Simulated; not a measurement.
Relaxations of different proposals for one formula. InHF. Multiplicity 2 throughout.

The numbers are results of frozen-core CCSD(T)/def2-TZVP with def2 ECPs, unrestricted as run, not measurements.

```
      start                                                                                                                                   first stationary point         final structure  point group  ΔE (kcal/mol)
-  --------  -------------------------------------------------------------------------------------------------------------------------------------------------------  ----------------------  -----------  -------------
A  bent 120                                                                                                                                                  minimum  same bonds, bent, 113°           Cs            0.0
B   bent 90                                                                                                                                                  minimum  same bonds, bent, 113°           Cs            0.0
C  bent 150                                                                                                                                                  minimum  same bonds, bent, 113°           Cs            0.0
D    linear  saddle of order 2 (C∞v; linear; against the end: H–In 2.05 against 1.77 Å; sorted bond angles differing by up to 67°, perhaps another electronic state)  same bonds, bent, 113°           Cs            0.0
```

A symmetric start tends to keep its symmetry and may stop on a saddle point; such points were followed down their imaginary modes. ΔE is the electronic energy of the final structure above the lowest one found. Bonds are judged by distance (1.2 times the sum of covalent radii, 1.32 for bridging hydrogen, 1.5 where pieces are held stiffly; atoms across a flat four-ring of two O, N, S or halogen bridges, and doubly bridged s-block atoms, are not joined). These are local relaxations, not a global search.
Frozen orbitals beyond the core potentials: 5. Spin–orbit coupling is left out, which matters for heavy atoms.
